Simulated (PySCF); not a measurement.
Highest harmonic wavenumber (cm⁻¹) of eight silicon and germanium compounds: PBE-D3(BJ) beside ωB97X-D3(BJ), computed with PySCF for isolated molecules in the bases named; differences from unrounded values. The eight are the first of their class met in an unordered collection, after screening for sound electronic states; none was chosen by its value. Each level has its own optimised geometry.

| molecule | basis | ωB97X-D3(BJ) | PBE-D3(BJ) | difference |
|---|---|---|---|---|
| FH5SSi2, SMILES F[SiH2]S[SiH3] | def2-SVP | 2312 | 2209 | -103 |
| FGeH5SSi, SMILES F[SiH2][S][GeH3] | def2-SVP | 2307 | ___ | ___ |
| C3H9ClOSi, SMILES OCCC[SiH2]Cl | def2-SVP | 3877 | 3692 | -185 |
| C2H7NSi2, SMILES [SiH3][C@H]1N=C[SiH2]1 | def2-SVP | 3174 | ___ | ___ |
| Si(H)2(vinyl)(OMe) (C3H8OSi), SMILES [SiH2](C=C)OC | def2-SVP | 3253 | 3151 | -102 |
| 1-silylprop-2-en-1-one (C3H6OSi), SMILES C=CC(=O)[SiH3] | def2-SVP | 3283 | 3183 | -100 |
| C4H12Si2, SMILES C1CC[SiH2]C[SiH2]1 | def2-SVP | 3156 | ___ | ___ |
| Si(H)(F)2(OEt) (C2H6F2OSi), SMILES CCO[SiH](F)F | def2-SVP | 3178 | 3079 | -100 |

Complete the blanks. (An estimate is asked for; the answer gives what the named calculation found.)


- C2H7NSi2, SMILES [SiH3][C@H]1N=C[SiH2]1, PBE-D3(BJ): 3061
- C2H7NSi2, SMILES [SiH3][C@H]1N=C[SiH2]1, difference: -112
- C4H12Si2, SMILES C1CC[SiH2]C[SiH2]1, PBE-D3(BJ): 3057
- C4H12Si2, SMILES C1CC[SiH2]C[SiH2]1, difference: -99
- FGeH5SSi, SMILES F[SiH2][S][GeH3], PBE-D3(BJ): 2203
- FGeH5SSi, SMILES F[SiH2][S][GeH3], difference: -104

PBE-D3(BJ) lies below ωB97X-D3(BJ) in 8 and above it in 0 of the eight; the mean signed difference is -113 and the largest -185 cm⁻¹.
